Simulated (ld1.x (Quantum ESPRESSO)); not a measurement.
## Pseudopotential generation for Np (Z = 93): RRKJ, PBE, fully relativistic.

ld1.x (Quantum ESPRESSO) 7.5 was run on this input:

```
&input
   title='Np', zed=93., rel=2, dft='PBE', iswitch=3,
   config='[Rn] 5f3.5 6d1.5 7s2 7p0', rel_dist='average',
   nld=7, rlderiv=3.80, eminld=-4.0, emaxld=5.0, deld=0.02
 /
 &inputp
   pseudotype=2, tm=.false., rho0=0.001, lloc=0,
   nlcc=.true., new_core_ps=.true., rcore=1.05,
   file_pseudopw='Np.UPF', file_wfcaegen='ae.wfc', file_wfcncgen='nc.wfc', file_beta='beta', file_chi='chi'
 /
4
6P  2  1   6.00   0.00  3.05  3.05  0.0
6D  3  2   1.50   0.00  3.50  3.50  0.0
5F  4  3   3.50   0.00  1.40  1.40  0.0
7S  1  0   2.00   0.00  3.45  3.45  0.0
 &test
   configts(1)='5f3.5 6p6 6d1.5 7s2 7p0'
 /
```

Command:

```bash
ld1.x < Np.in > Np.out
```

Resulting log (shortened: banner, matrices, multipoles, cross overlaps and the repeated all-electron block are left out):

```
Program LD1 v.7.5
 classical turning point too close to mesh           7           0          -1
 classical turning point too close to mesh           7           1           1
 classical turning point too close to mesh           7           1          -2
     --------------------------- All-electron run ----------------------------

     Np
     dirac relativistic calculation

     atomic number is 93.00
     dft =PBE   lsd =0 sic =0 latt =0  beta=0.20 tr2=1.0E-14
     Exchange-correlation= PBE
                           (   1   4   3   4   0   0   0)
     mesh =1293 r(mesh) = 101.23054 a.u. xmin = -7.00 dx = 0.01250
     1 Ry =  13.60569312 eV, c = 137.03599908

     n l j   nl                  e(Ry)          e(Ha)          e(eV)
     Spin orbit split results
     1 0 0.5 1S 1( 2.00)     -8742.0159     -4371.0080   -118941.1859
     2 0 0.5 2S 1( 2.00)     -1639.4691      -819.7346    -22306.1137
     2 1 0.5 2P 1( 2.00)     -1580.9245      -790.4623    -21509.5741
     2 1 1.5 2P 1( 4.00)     -1283.8340      -641.9170    -17467.4513
     3 0 0.5 3S 1( 2.00)      -415.4898      -207.7449     -5653.0273
     3 1 0.5 3P 1( 2.00)      -388.9864      -194.4932     -5292.4291
     3 1 1.5 3P 1( 4.00)      -320.3319      -160.1659     -4358.3373
     4 0 0.5 4S 1( 2.00)      -106.7466       -53.3733     -1452.3616
     4 1 0.5 4P 1( 2.00)       -94.7869       -47.3935     -1289.6419
     4 1 1.5 4P 1( 4.00)       -76.7894       -38.3947     -1044.7728
     3 2 1.5 3D 1( 4.00)      -278.7524      -139.3762     -3792.6197
     3 2 2.5 3D 1( 6.00)      -264.9178      -132.4589     -3604.3897
     5 0 0.5 5S 1( 2.00)       -24.0151       -12.0076      -326.7422
     5 1 0.5 5P 1( 2.00)       -19.3407        -9.6704      -263.1439
     5 1 1.5 5P 1( 4.00)       -15.0219        -7.5110      -204.3834
     4 2 1.5 4D 1( 4.00)       -57.8613       -28.9306      -787.2428
     4 2 2.5 4D 1( 6.00)       -54.5648       -27.2824      -742.3924
     6 0 0.5 6S 1( 2.00)        -3.7565        -1.8783       -51.1103
     5 2 1.5 5D 1( 4.00)        -8.1957        -4.0978      -111.5081
     5 2 2.5 5D 1( 6.00)        -7.5517        -3.7759      -102.7468
     4 3 2.5 4F 1( 6.00)       -29.6813       -14.8406      -403.8342
     4 3 3.5 4F 1( 8.00)       -28.8141       -14.4070      -392.0358
     6 1 0.5 6P 1( 2.00)        -2.3862        -1.1931       -32.4655
     6 1 1.5 6P 1( 4.00)        -1.6646        -0.8323       -22.6482
     5 3 2.5 5F 1( 1.50)        -0.4608        -0.2304        -6.2694
     5 3 3.5 5F 1( 2.00)        -0.3868        -0.1934        -5.2626
     6 2 1.5 6D 1( 0.60)        -0.2224        -0.1112        -3.0261
     6 2 2.5 6D 1( 0.90)        -0.1802        -0.0901        -2.4512
     7 0 0.5 7S 1( 2.00)        -0.3315        -0.1657        -4.5096
     7 1 0.5 7P 1( 0.00)        -0.1230        -0.0615        -1.6732
     7 1 1.5 7P 1( 0.00)        -0.0768        -0.0384        -1.0448
     Averaged results
     1 0     1S 1( 2.00)     -8742.0159     -4371.0080   -118941.1859
     2 0     2S 1( 2.00)     -1639.4691      -819.7346    -22306.1137
     2 1     2P 1( 6.00)     -1382.8642      -691.4321    -18814.8255
     3 0     3S 1( 2.00)      -415.4898      -207.7449     -5653.0273
     3 1     3P 1( 6.00)      -343.2167      -171.6084     -4669.7013
     4 0     4S 1( 2.00)      -106.7466       -53.3733     -1452.3616
     4 1     4P 1( 6.00)       -82.7886       -41.3943     -1126.3959
     3 2     3D 1(10.00)      -270.4516      -135.2258     -3679.6817
     5 0     5S 1( 2.00)       -24.0151       -12.0076      -326.7422
     5 1     5P 1( 6.00)       -16.4615        -8.2308      -223.9702
     4 2     4D 1(10.00)       -55.8834       -27.9417      -760.3326
     6 0     6S 1( 2.00)        -3.7565        -1.8783       -51.1103
     5 2     5D 1(10.00)        -7.8093        -3.9047      -106.2513
     4 3     4F 1(14.00)       -29.1857       -14.5929      -397.0922
     6 1     6P 1( 6.00)        -1.9051        -0.9526       -25.9206
     5 3     5F 1( 3.50)        -0.4185        -0.2093        -5.6941
     6 2     6D 1( 1.50)        -0.1971        -0.0985        -2.6811
     7 0     7S 1( 2.00)        -0.3315        -0.1657        -4.5096
     7 1     7P 1( 0.00)        -0.0922        -0.0461        -1.2543

     final scf error:  4.3E-15 reached in  33 iterations

     Etot =  -57758.762450 Ry,  -28879.381225 Ha, -785847.997058 eV

     Ekin =   71328.626769 Ry,   35664.313385 Ha,  970475.406707 eV
     Encl = -149592.523591 Ry,  -74796.261796 Ha,-2035309.969480 eV
     Eh   =   21481.661706 Ry,   10740.830853 Ha,  292272.896937 eV
     Exc  =    -976.527333 Ry,    -488.263667 Ha,  -13286.331223 eV

     normalization and overlap integrals

     s(1S/1S) =  1.000000  <r> =   0.0134  <r2> =    0.0003  r(max) =   0.0080
     s(2S/2S) =  1.000000  <r> =   0.0555  <r2> =    0.0037  r(max) =   0.0476
     s(2P/2P) =  1.000000  <r> =   0.0449  <r2> =    0.0026  r(max) =   0.0344
     s(2P/2P) =  1.000000  <r> =   0.0553  <r2> =    0.0037  r(max) =   0.0431
     s(3S/3S) =  1.000000  <r> =   0.1447  <r2> =    0.0241  r(max) =   0.1343
     s(3P/3P) =  1.000000  <r> =   0.1359  <r2> =    0.0217  r(max) =   0.1246
     s(3P/3P) =  1.000000  <r> =   0.1546  <r2> =    0.0278  r(max) =   0.1430
     s(4S/4S) =  1.000000  <r> =   0.3143  <r2> =    0.1117  r(max) =   0.2989
     s(4P/4P) =  1.000000  <r> =   0.3125  <r2> =    0.1113  r(max) =   0.2952
     s(4P/4P) =  1.000000  <r> =   0.3493  <r2> =    0.1386  r(max) =   0.3304
     s(3D/3D) =  1.000000  <r> =   0.1332  <r2> =    0.0208  r(max) =   0.1100
     s(3D/3D) =  1.000000  <r> =   0.1387  <r2> =    0.0224  r(max) =   0.1142
     s(5S/5S) =  1.000000  <r> =   0.6532  <r2> =    0.4770  r(max) =   0.6249
     s(5P/5P) =  1.000000  <r> =   0.6788  <r2> =    0.5174  r(max) =   0.6408
     s(5P/5P) =  1.000000  <r> =   0.7576  <r2> =    0.6442  r(max) =   0.7081
     s(4D/4D) =  1.000000  <r> =   0.3456  <r2> =    0.1377  r(max) =   0.3182
     s(4D/4D) =  1.000000  <r> =   0.3566  <r2> =    0.1463  r(max) =   0.3262
     s(6S/6S) =  1.000000  <r> =   1.4319  <r2> =    2.2896  r(max) =   1.3230
     s(5D/5D) =  1.000000  <r> =   0.8453  <r2> =    0.8112  r(max) =   0.7633
     s(5D/5D) =  1.000000  <r> =   0.8729  <r2> =    0.8652  r(max) =   0.7925
     s(4F/4F) =  1.000000  <r> =   0.3448  <r2> =    0.1392  r(max) =   0.2773
     s(4F/4F) =  1.000000  <r> =   0.3502  <r2> =    0.1434  r(max) =   0.2843
     s(6P/6P) =  1.000000  <r> =   1.5975  <r2> =    2.8684  r(max) =   1.4260
     s(6P/6P) =  1.000000  <r> =   1.8358  <r2> =    3.7971  r(max) =   1.6159
     s(5F/5F) =  1.000000  <r> =   1.3527  <r2> =    2.2623  r(max) =   1.0049
     s(5F/5F) =  1.000000  <r> =   1.3948  <r2> =    2.4220  r(max) =   1.0176
     s(6D/6D) =  1.000000  <r> =   2.9826  <r2> =   10.6347  r(max) =   2.2365
     s(6D/6D) =  1.000000  <r> =   3.1977  <r2> =   12.2945  r(max) =   2.3511
     s(7S/7S) =  1.000000  <r> =   3.9234  <r2> =   17.4140  r(max) =   3.3784
     s(7P/7P) =  1.000000  <r> =   5.2239  <r2> =   31.3977  r(max) =   4.2841
     s(7P/7P) =  1.000000  <r> =   6.2147  <r2> =   44.5321  r(max) =   5.0400

     ------------------------ End of All-electron run ------------------------

     --------------------- Generating NC pseudopotential ---------------------

      Generating local pot.: lloc=0, matching radius rcloc =   3.4500

      Computing core charge for nlcc:

       r > 1.06 : true rho core
      Core charge pseudized with two Bessel functions
      Integrated core pseudo-charge :  29.43

     Fully relativistic calculation: |psi|^2

     Wfc 6P LC norm =  0.99975098 SC norm =  0.00024902 missing  0.00000001

     Wfc 6P LC norm =  0.99981089 SC norm =  0.00018903 missing  0.00000008

     Wfc 6D LC norm =  0.99992820 SC norm =  0.00007179 missing  0.00000002

     Wfc 6D LC norm =  0.99993764 SC norm =  0.00006019 missing  0.00000217

     Wfc 5F LC norm =  0.99966126 SC norm =  0.00033874 missing  0.00000000

     Wfc 5F LC norm =  0.99967724 SC norm =  0.00032263 missing  0.00000013

      Wfc   6P  rcut= 3.057  Estimated cut-off energy=       20.24 Ry
      This function has    0 nodes for 0 < r <    3.057

      Wfc   6P  rcut= 3.057  Estimated cut-off energy=       19.91 Ry
      This function has    0 nodes for 0 < r <    3.057

      Wfc   6D  rcut= 3.464  Estimated cut-off energy=       19.54 Ry
      This function has    0 nodes for 0 < r <    3.464

      Wfc   6D  rcut= 3.464  Estimated cut-off energy=       19.47 Ry
      This function has    0 nodes for 0 < r <    3.464

      Wfc   5F  rcut= 1.408  Estimated cut-off energy=      148.78 Ry
      This function has    0 nodes for 0 < r <    1.408

      Wfc   5F  rcut= 1.408  Estimated cut-off energy=      148.63 Ry
      This function has    0 nodes for 0 < r <    1.408

     ------------------- End of pseudopotential generation -------------------

 classical turning point too close to mesh           7           0          -1
 classical turning point too close to mesh           7           1           1
 classical turning point too close to mesh           7           1          -2
     Computing logarithmic derivative in   3.80444
     Message from routine compute phi:
     negative determinant

      ld=  -0.130785 f2ae -0.156381 faenor  0.492450
     Computing logarithmic derivative in   3.80444
     Computing the partial wave expansion
       no projector for channel:   0
     R is outside the sphere for l=    1 j= 0.50
     R is outside the sphere for l=    1 j= 1.50
     R is outside the sphere for l=    2 j= 1.50
     R is outside the sphere for l=    2 j= 2.50
     R is outside the sphere for l=    3 j= 2.50
     R is outside the sphere for l=    3 j= 3.50

     ---------------------- Testing the pseudopotential ----------------------

     Np
     dirac relativistic calculation

     atomic number is 93.00   valence charge is 13.00
     dft =PBE   lsd =0 sic =0 latt =0  beta=0.20 tr2=1.0E-14
     mesh =1293 r(mesh) = 101.23054 xmin = -7.00 dx = 0.01250

     n l  j  nl             e AE (Ry)       e PS (Ry)    De AE-PS (Ry)
     4 3 2.5 5F   1( 1.50)       -0.46079       -0.46079        0.00000
     4 3 3.5 5F   1( 2.00)       -0.38679       -0.38679        0.00000
     2 1 0.5 6P   1( 2.00)       -2.38617       -2.38617       -0.00000
     2 1 1.5 6P   1( 4.00)       -1.66461       -1.66461       -0.00000
     3 2 1.5 6D   1( 0.60)       -0.22241       -0.22241       -0.00000
     3 2 2.5 6D   1( 0.90)       -0.18016       -0.18016        0.00000
     1 0 0.5 7S   1( 2.00)       -0.33145       -0.33145        0.00000
     3 1 0.5 7P   1( 0.00)       -0.12298       -0.08756       -0.03542  !
     3 1 1.5 7P   1( 0.00)       -0.07679       -0.06391       -0.01288  !

     eps = 6.9E-16  iter = 12

     Etot =  -57758.762450 Ry,  -28879.381225 Ha, -785847.997058 eV
     Etotps =  -169.895758 Ry,     -84.947879 Ha,   -2311.549549 eV

     Ekin =      55.661612 Ry,      27.830806 Ha,     757.314814 eV
     Encl =    -124.917911 Ry,     -62.458955 Ha,   -1699.594758 eV
     Ehrt =      74.787762 Ry,      37.393881 Ha,    1017.539345 eV
     Ecxc =     -99.699766 Ry,     -49.849883 Ha,   -1356.484417 eV
     (Ecc =     -83.162245 Ry,     -41.581122 Ha,   -1131.479979 eV)
     Epseu=     -75.727456 Ry,     -37.863728 Ha,   -1030.324532 eV

     ---------------------- End of pseudopotential test ----------------------
```

Generation and configuration tests took about 3.3 s on one core of a shared server CPU.
